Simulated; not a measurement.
BCl, SMILES `[B]Cl` (charge 0, multiplicity 1).

Cartesian coordinates (Å):
SMILES: [B]Cl
```xyz
2

B      0.8607     0.0000     0.0000
Cl    -0.8607     0.0000     0.0000
```
Charge 0, spin multiplicity 1.

Give the natural occupations of the active orbitals, the CASSCF energy and the corrected energy for the program with frozen-core fic-MRCISD+Q@CASSCF(2e,2o)/cc-pVTZ // B3LYP-D3(BJ)/def2-TZVP.


natural occupations: 1.92, 0.08
CASSCF energy: -484.1766 Ha
corrected energy: -484.4524 Ha
weight of the reference: 0.904
